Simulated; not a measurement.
The numbers below are computed, except where a source is named.
Species: Sg II. Configuration: [Rn] 5f14 6d3 7s2.

Level of theory: scalar-relativistic Kohn-Sham, LDA (Slater exchange, VWN5 correlation), spin-polarised, spherical densities, point nucleus; open shells are filled with parallel spins first (spin-orbit coupling, left out, can overturn this in heavy ions); hard spherical wall at 8 bohr (a radial shooting solver on a logarithmic mesh with Libxc functionals).

Energy parts (eV):
part                       energy
total                 -1102457.19
kinetic                1411169.35
electron-nucleus      -2895870.25
Hartree                 398459.62
exchange-correlation    -16215.90

Orbitals (lengths in bohr, moments of r in powers of bohr; r(90%) holds 90 % of the orbital's charge):
orbital  occ.  eigenvalue (eV)       <r^4>  r(90%)
1s up       1        -166421.8   8.676e-08  0.0204
1s down     1        -166421.8   8.676e-08  0.0204
2s up       1        -32997.25  0.00001098  0.0716
2s down     1        -32997.19  0.00001098  0.0716
2p up       3        -25602.05  0.00001217  0.0734
2p down     3        -25601.99  0.00001217  0.0734
3s up       1        -8701.537   0.0003890   0.174
3s down     1        -8701.511   0.0003890   0.174
3p up       3        -6714.368   0.0005387   0.189
3p down     3        -6714.342   0.0005387   0.189
3d up       5        -5387.928   0.0004274   0.179
3d down     5        -5387.885   0.0004274   0.179
4s up       1        -2406.365    0.007385   0.361
4s down     1        -2406.313    0.007385   0.361
4p up       3        -1763.038     0.01142   0.403
4p down     3        -1762.988     0.01142   0.403
4d up       5        -1257.929     0.01391   0.425
4d down     5        -1257.871     0.01391   0.425
4f up       7        -767.0661     0.01325   0.422
4f down     7        -767.0120     0.01325   0.422
5s up       1        -591.4373      0.1125   0.710
5s down     1        -591.3250      0.1125   0.710
5p up       3        -380.8355      0.2008   0.821
5p down     3        -380.7307      0.2007   0.821
5d up       5        -202.1976      0.3671   0.958
5d down     5        -202.0767      0.3661   0.957
5f up       7         -39.0057       1.473    1.34
5f down     7         -38.6652       1.422    1.33
6s up       1        -100.9751       2.396    1.53
6s down     1        -100.3407       2.358    1.52
6p up       3         -50.0738       6.602    1.97
6p down     3         -48.9024       6.459    1.96
6d up       3         -12.6864       48.19    3.26
6d down     0         -11.1504       54.16    3.36
6f up       0           1.5679       655.0    6.25
6f down     0           1.9497       703.0    6.33
7s up       1         -15.0339       102.8    3.94
7s down     1         -13.7201       114.7    4.06
7p up       0          -7.1106       311.6    5.26
7p down     0          -6.4110       344.3    5.40
7d up       0          -0.2517       742.2    6.37
7d down     0           0.0829       766.0    6.41

The highest occupied level is 6d up at -12.686 eV. Spin moment in Bohr magnetons: 3. Summed over all electrons, <r^2> = 71.59 bohr^2, which gives a Langevin (diamagnetic) susceptibility term of -56.7 x 10^-6 cm^3/mol.

Cost: the calculation behind this took 0.38 s on one thread (processor not recorded).
